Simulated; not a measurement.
Values are calculated unless marked as measured or tabulated.
Valence configurations of Cm2+ (all share [Rn]). Level of theory: scalar-relativistic Kohn-Sham, r2SCAN, spin-polarised, spherical densities, finite nucleus; open shells are filled with parallel spins first (spin-orbit coupling, left out, can overturn this in heavy ions); meta-GGA in the generalised Kohn-Sham scheme; Fermi nuclear charge, rms radius 5.8153 fm (a radial shooting solver on a logarithmic mesh with Libxc functionals). Energies are relative to 5f8; eigenvalues in eV for spin up.

| valence | E (eV) | moment (Bohr magnetons) | e(5f) | e(6d) | e(7p) | e(7s) |
|---|---|---|---|---|---|---|
| 5f8 | 0.000 | 6 | -18.228 | - | - | - |
| 5f7 7s1 | 0.209 | 8 | -24.178 | - | - | -17.273 |
| 5f7 6d1 | 1.175 | 8 | -22.450 | -14.968 | - | - |
| 5f6.5 6d1.5 | 5.235 | 8 | -24.437 | -15.789 | - | - |
| 5f7 7p1 | 5.869 | 8 | -25.637 | - | -12.264 | - |
| 5f6 6d1 7s1 | 9.538 | 8 | -28.299 | -17.806 | - | -18.307 |
| 5f6 6d1.5 7s0.5 | 9.739 | 8 | -27.378 | -17.218 | - | -17.553 |
| 5f6 6d2 | 9.888 | 8 | -26.435 | -16.588 | - | - |
| 5f6.5 6d0.5 7p1 | 10.506 | 8 | -27.695 | -17.881 | -12.518 | - |
| 5f6 7p2 | 21.912 | 8 | -32.918 | - | -14.218 | - |

NIST lists [Rn] 5f8 as the ground configuration; this level of theory agrees among the configurations tried. The energies are those of spherical high-spin densities, not of single terms.

Cost: 10 timed runs behind this took 0.24 to 0.27 s of wall time each (median 0.26 s), on one thread (processor not recorded).
